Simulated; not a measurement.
Cost and result up the ladder for Ru(fmdH)3 (C3H9N6Ru) (19 atoms). Charge 0, multiplicity 2. Geometry: PBE0-D4/def2-SVP.

```xyz
19

Ru    0.000    0.000    0.001
N    -0.944   -1.619    0.883
C    -0.182   -1.574    1.955
N     0.688   -0.591    1.864
H    -1.789   -2.174    0.868
H    -0.261   -2.266    2.814
H     1.477   -0.532    2.494
N    -1.194    0.498   -1.618
C    -2.054    1.162   -0.875
N    -1.690    1.135    0.389
H    -1.200    0.583   -2.626
H    -2.956    1.672   -1.260
H    -2.329    1.414    1.122
N     1.731   -0.778   -0.832
C     2.235    0.412   -1.080
N     1.409    1.357   -0.684
H     2.306   -1.608   -0.881
H     3.216    0.593   -1.556
H     1.536    2.317   -0.976
```

The program on 4 threads of Arm Neoverse V1 on a shared host. Times are rough, and most runs start from the orbitals of an earlier one. PBE0-D4/def2-TZVP serves as the yardstick here, not as an exact answer. Differences are given only for rows in sets of like size (and for xTB, whose basis is part of the method), since another set adds its own error. Binding counts from free atoms at the same level (Ru quintet, N quartet, C triplet, H doublet; other spins of the atoms weren't run), without zero-point energy or a counterpoise term.

In the def2 sets Ru takes a core potential; there is no spin–orbit coupling. HSE06 is defined as in plane-wave codes, on full-range PBE exchange. Correlated methods freeze 9 core orbitals; core or outer-core shells of Ru are correlated, in sets that lack core-valence functions. The rows differ in basis, and correlated rows in double-zeta sets carry the largest basis error.

Correlated methods converge slowly with the basis, most of all in double-zeta sets.

```
                         level  functions  wall time  binding energy per atom (eV)  difference from PBE0-D4/def2-TZVP (eV)
               PBE-D4/def2-SVP        202        7 s                          4.36                                       –
              PBE0-D4/def2-SVP        202       11 s                          4.16                                       –
                  MP2/def2-SVP        202       12 s                          3.88                                       –
PBE-D4/def2-TZVP (with forces)        373       15 s                          4.31                                    0.19
           r2SCAN-D4/def2-TZVP        373       27 s                          4.10                                   -0.02
            HSE06-D4/def2-TZVP        373       34 s                          4.12                                    0.00
             PBE0-D4/def2-TZVP        373       45 s                          4.12                                    0.00
            BHLYP-D4/def2-TZVP        373    2.4 min                          3.87                                   -0.25
```
